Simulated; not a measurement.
`O[SiH2]C=S` and `N[SiH](O)C=S` differ in one atom or group.

PBE0-D4/def2-TZVP geometries, multiplicity 1. Each molecule was computed in one conformer, which needn't be the lowest.

```json
{"property": "HOMO energy (ωB97M-V/def2-TZVPP) / eV", "`O[SiH2]C=S`": "-9.06"}
{"property": "LUMO energy (PBE0/def2-TZVPP) / eV", "`O[SiH2]C=S`": "-3.01"}
{"property": "size of the dipole moment (B3LYP/def2-TZVPP) / D", "`O[SiH2]C=S`": "1.45"}
{"property": "HOMO–LUMO gap (PBE/def2-TZVPP) / eV", "`O[SiH2]C=S`": "1.76"}
{"property": "HOMO–LUMO gap (ωB97M-V/def2-TZVPP) / eV", "`O[SiH2]C=S`": "8.25"}
{"property": "HOMO–LUMO gap (PBE0/def2-TZVPP) / eV", "`O[SiH2]C=S`": "3.88"}
```

Give the same properties after the change, and the shifts. (Best estimate.)

The program gave:
```tsv
property	`N[SiH](O)C=S`	shift
HOMO energy (ωB97M-V/def2-TZVPP) / eV	-8.49	0.57
LUMO energy (PBE0/def2-TZVPP) / eV	-2.64	0.37
size of the dipole moment (B3LYP/def2-TZVPP) / D	2.11	0.66
HOMO–LUMO gap (PBE/def2-TZVPP) / eV	1.52	-0.24
HOMO–LUMO gap (ωB97M-V/def2-TZVPP) / eV	8.04	-0.21
HOMO–LUMO gap (PBE0/def2-TZVPP) / eV	3.66	-0.22
```

With PBE0 the HOMO rises by 0.59 eV and the LUMO rises by 0.37 eV, so the gap narrows by about 0.22 eV. PBE moves the HOMO by 0.61 eV and ωB97M-V by 0.57 eV. Dipoles are sizes alone; their direction can turn.

B3LYP here is the variant with VWN-RPA as its local correlation; programs differ in this.

Wall-clock times of runs on species here (8 to 10 atoms): PBE0-D4/def2-TZVPP single point (2 runs), 2.9 to 3.6 s each; B97M-V/def2-TZVPP single point (2 runs), 8.5 to 12 s each; PBE0-D4/def2-TZVP relaxation (2 runs), 33 to 34 s each; PBE0-D4/def2-TZVP vibrational analysis (2 runs), 2.2 to 2.3 min each. They ran on 2 to 4 threads of Arm Neoverse V1. The hosts were shared, so the times are rough. The program was a development build.
